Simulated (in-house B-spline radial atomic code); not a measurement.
Cn. Computed with a B-spline radial atomic code. Model: all-electron spherical atom, spin shells full or empty, radial basis limit, no spin-orbit coupling, Breit or QED, empty-state partial waves extrapolated as (l+1/2)^-4, RPA, G0W0 and static COHSEX of the highest shell as one setting changes (uncorrelated shells keep exact exchange).

Without the two-electron picture change, core correlation of heavy ions comes too large.

Given: element Cn; charge 0; filled core Rn; hamiltonian one-electron scalar X2C; mean-field start PBE0; highest l of empty states 9; nuclear rms radius 6.0716 fm; highest mean-field shell 6d.

Shell: 5f 7 7, 6d 5 5, 7s 1 1 (electrons up and down).

```json
{"natural log step of frequency grid": "0.25", "RPA correlation energy (hartree)": "-10.845", "G0W0 level (eV)": "-13.213", "G0W0 minus most complete (meV)": "0", "RPA minus most complete (millihartree)": "0", "linearised minus solved G0W0 (meV)": "-54.1"}
{"natural log step of frequency grid": "0.4", "RPA correlation energy (hartree)": "?", "G0W0 level (eV)": "?", "G0W0 minus most complete (meV)": "?", "RPA minus most complete (millihartree)": "?", "linearised minus solved G0W0 (meV)": "?"}
{"natural log step of frequency grid": "0.6", "RPA correlation energy (hartree)": "-10.845", "G0W0 level (eV)": "-13.213", "G0W0 minus most complete (meV)": "0", "RPA minus most complete (millihartree)": "0", "linearised minus solved G0W0 (meV)": "-54.1"}
{"natural log step of frequency grid": "0.9", "RPA correlation energy (hartree)": "?", "G0W0 level (eV)": "?", "G0W0 minus most complete (meV)": "?", "RPA minus most complete (millihartree)": "?", "linearised minus solved G0W0 (meV)": "?"}
{"natural log step of frequency grid": "1.3", "RPA correlation energy (hartree)": "-10.847", "G0W0 level (eV)": "-13.212", "G0W0 minus most complete (meV)": "0.2", "RPA minus most complete (millihartree)": "-2.9", "linearised minus solved G0W0 (meV)": "-54"}
{"natural log step of frequency grid": "1.8", "RPA correlation energy (hartree)": "-10.862", "G0W0 level (eV)": "-13.214", "G0W0 minus most complete (meV)": "-1.6", "RPA minus most complete (millihartree)": "-17.6", "linearised minus solved G0W0 (meV)": "-53.2"}
{"natural log step of frequency grid": "2.5", "RPA correlation energy (hartree)": "-10.724", "G0W0 level (eV)": "-13.197", "G0W0 minus most complete (meV)": "15.3", "RPA minus most complete (millihartree)": "120.7", "linearised minus solved G0W0 (meV)": "-49.2"}
{"natural log step of frequency grid": "3.5", "RPA correlation energy (hartree)": "-10.589", "G0W0 level (eV)": "-13.28", "G0W0 minus most complete (meV)": "-67.1", "RPA minus most complete (millihartree)": "255.3", "linearised minus solved G0W0 (meV)": "-67.3"}
```

(1) What follows for natural log step of frequency grid = 0.9?

(2) What follows for natural log step of frequency grid = 0.4?

Results:

(1) RPA correlation energy -10.845 hartree; G0W0 level -13.213 eV; G0W0 minus most complete -0.1 meV; RPA minus most complete -0.1 millihartree; linearised minus solved G0W0 -54.1 meV.

(2) RPA correlation energy -10.845 hartree; G0W0 level -13.213 eV; G0W0 minus most complete 0 meV; RPA minus most complete 0 millihartree; linearised minus solved G0W0 -54.1 meV.

Run times: 8 timed runs behind this took 5.4 to 24 s of wall time each (median 8.8 s), on one thread of Arm Neoverse N1. The hosts were shared with other jobs.
